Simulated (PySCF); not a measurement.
Cartesian coordinates in Å; atom numbers follow the order of the lines, from 1:
```xyz
25

W    -1.849   -1.806   -0.044
Cl   -1.479   -1.445    2.258
Cl   -1.421   -1.388   -2.327
O    -3.535   -1.525   -0.062
O    -1.607   -3.498   -0.061
N     0.484   -1.378   -0.009
C     1.337   -2.402   -0.009
C     2.715   -2.212    0.009
C     3.204   -0.910    0.026
C     2.307    0.153    0.027
C     0.937   -0.116    0.009
C    -0.098    0.941    0.008
C     0.199    2.305    0.024
C    -0.844    3.226    0.021
C    -2.156    2.765    0.005
C    -2.374    1.391   -0.011
N    -1.369    0.516   -0.009
H     0.883   -3.396   -0.023
H     3.383   -3.074    0.009
H     4.279   -0.718    0.040
H     2.674    1.179    0.041
H     1.232    2.651    0.037
H    -0.629    4.297    0.033
H    -3.004    3.451    0.003
H    -3.378    0.958   -0.024
```

- shieldings: GIAO PBE0/pcSseg-1 (def2-TZVP on W)
- structure optimised with PBE0-D3(BJ)/def2-SVP
- run in PySCF
- one averaged value for each set of equivalent atoms, scalar relativity only through the core potential, isolated molecule, one computed conformer

References, each an isolated molecule treated in the same way: 13C (184.41 ppm) and 1H (31.27 ppm) against TMS; HCl for 35Cl (943.27 ppm); 17O (334.56 ppm) vs H2O; 15N (265.67 ppm) vs NH3.

| atoms | nucleus | count | δ (ppm) |
| --- | --- | --- | --- |
| Cl2/Cl3 | 35Cl | 2 | 157 |
| O4/O5 | 17O | 2 | ? |
| H19/H24 | 1H | 2 | 7.64 |
| N6/N17 | 15N | 2 | 313.4 |
| C9/C14 | 13C | 2 | 145.2 |
| C11/C12 | 13C | 2 | 153.6 |
| C10/C13 | 13C | 2 | ? |
| C7/C16 | 13C | 2 | ? |
| H18/H25 | 1H | 2 | 9.94 |
| H21/H22 | 1H | 2 | 8.22 |
| C8/C15 | 13C | 2 | 131.3 |
| H20/H23 | 1H | 2 | ? |

Q: Estimate the values marked ?.

A: 
- C7/C16: 160.0 ppm, carbon bonded to C, N, H
- C10/C13: 125.8 ppm, carbon bonded to 2 C, H
- H20/H23: 8.11 ppm, hydrogen on a carbon bonded to 2 C
- O4/O5: 906.4 ppm, oxygen bonded to W

W is described by an effective core potential, so it has no shielding of its own here; spin–orbit effects on the atoms bonded to it, which can be large, are absent, and the values of these neighbours are rough. Shifts are as computed, not scaled to solution data. Of 1309 compounds with measured shifts, 239 miss one by over three times the rms of a fit or turn the order of signals round; such compounds aren't used in these exercises. Unscaled 17O shifts of doubly bonded oxygen tend to come out too high, by tens of ppm or more. Experimental scales use liquid or dissolved standards, which lie at an offset from isolated NH3 (liquid NH3: subtract about 20 ppm) and H2O (liquid H2O: subtract about 36 ppm). Unscaled 15N shifts of sp2 nitrogen come out 20 to 40 ppm too high even then.

Time and hardware: the PBE0/pcSseg-1 W:def2-TZVP NMR shielding run behind this (25 atoms in its input) took 4 min of wall time on 2 threads of Intel Xeon Platinum 8259CL, with a peak memory of 3 GiB. The host was shared with other jobs.
